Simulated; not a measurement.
Input (RI-MP2/cc-pVTZ): A basis named .json is the Basis Set Exchange file of that set.

Input:
```yaml
crystal:
  periodic: [false, false, false]
  atoms:
    - {symbol: F, position_ang: [-0.00000000, -0.00000000, -1.31682833]}
    - {symbol: Ge, position_ang: [0.00000000, 0.00000000, 0.37035797]}
basis:
  gaussian:
    orbitals: cc-pVTZ
    fitting: {mean_field: def2-universal-jkfit, correlation: cc-pVTZ-RIFIT.json}
total_charge: 1
magnetization: {spin_polarized: false}
correlation: {method: mp2, electrons: outside_noble_gas}
```

End of the output:

```
WARN dft: RAYON_NUM_THREADS=1 ignored (pool sized by the plan → 1); use --threads N
Functional definition: HF
integrals: 0.02 GiB planned
343 factors; integrals over basis functions are off by at most 8.9e-1 eV
247 factors; integrals over basis functions are off by at most 1.3e2 eV
mean field: 0.13 GiB planned
mean field evaluation 1: about -59165.5024 eV, gradient 7.7e1 eV
mean field evaluation 2: about -59165.9666 eV, gradient 7.7e1 eV
mean field evaluation 4: about -59174.6380 eV, gradient 1.2e0 eV
mean field evaluation 8: about -59174.6459 eV, gradient 1.4e-6 eV
mean field -59174.64588754 eV, -2174.6281263514 hartree, gradient 1.4e-6 eV, S^2 0.000000; 0 other end points of the search recorded, 0 dependent functions left out
15 core orbitals not correlated
reference -59174.64588754 eV, -2174.6281263514 hartree; 5, 5 occupied and 53, 53 virtual orbitals, 247 factors
second order -8.75427776 eV of doubles, -0.00000000 eV of singles
Total energy: -59183.40016530 eV, -2174.9498401252 hartree
```
